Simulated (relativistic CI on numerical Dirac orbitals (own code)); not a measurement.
# Magnetism of Es4+, 5f9, in a crystal field

Calculated by Dirac-Coulomb-Breit CI, KLI orbitals optimised for each configuration, model QED (radiative potential, 1s self-energy scaled to tabulated hydrogen-like ionisation energies), valence Slater integrals scaled by 0.7, one configuration in a parametric crystal field (own radial code).

Field parameters in Wybourne normalisation. The field is a parameter set, without covalency.

S is read from ⟨S²⟩ = S(S + 1).

Powder χT (cm³ K mol⁻¹) by Van Vleck's formula, with temperature-independent terms:

```tsv
Field	2 K	5 K	10 K	20 K	50 K	100 K	200 K	300 K
D3d, B20 = -2480, B40 = -3250, B43 = -4650, B60 = -1200, B63 = -2490, B66 = 1810 cm⁻¹	5.41	5.73	6.26	7.28	9.37	10.7	11.5	11.9
D3h, B20 = 3440, B40 = -1690, B60 = -630, B66 = 2130 cm⁻¹	11.3	11.3	11.4	11.5	11.9	12.2	12.4	12.5
```

Question: For D3d, B20 = -2480, B40 = -3250, B43 = -4650, B60 = -1200, B63 = -2490, B66 = 1810 cm⁻¹: what effective moment follows at 300 K?

Answer: μ_eff = √(8χT) = 9.74 μB. The LS value g√(J(J + 1)) of the free ion's 6H°_15/2 level is 10.65 μB. The level holds only 59 % of that term, so intermediate coupling accounts for much of any difference.
